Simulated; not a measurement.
Input (PBE0/def2-QZVPP):
A basis named .json is the Basis Set Exchange file of that set.

Input:
```yaml
crystal:
  periodic: [false, false, false]
  atoms:
    - {symbol: Se, position_ang: [-2.02325987, -0.96109939, -0.25137356]}
    - {symbol: Se, position_ang: [0.08128135, -1.00791912, 0.42278854]}
    - {symbol: I, position_ang: [1.24579755, 1.26314396, -0.10996433]}
basis:
  gaussian:
    orbitals: def2-QZVPP.json
hamiltonian:
  xc: {name: PBE0}
magnetization: {spin_polarized: true, initial_magnetization: 1}
```

Output:

```
Functional definition: PBE0
integrals: 0.24 GiB planned
1552 factors; their error is unknown
mean field: 2.06 GiB planned
mean field evaluation 1: about -138787.7461 eV, gradient 1.1e1 eV
mean field evaluation 2: about -138785.1054 eV, gradient 2.4e1 eV
mean field evaluation 4: about -138788.3376 eV, gradient 1.5e0 eV
mean field evaluation 8: about -138788.3532 eV, gradient 1.5e-1 eV
mean field evaluation 16: about -138788.7994 eV, gradient 1.5e-3 eV
mean field -138788.79942445 eV, -5100.3943044216 hartree, gradient 2.7e-5 eV, S^2 0.756873; 1 other end points of the search recorded, 0 dependent functions left out
reference -138788.79944949 eV, -5100.3943053418 hartree; 47, 46 occupied and 213, 214 virtual orbitals, 1552 factors
Total energy: -138788.79944949 eV, -5100.3943053418 hartree
```

It need not be the lowest isomer of its formula.
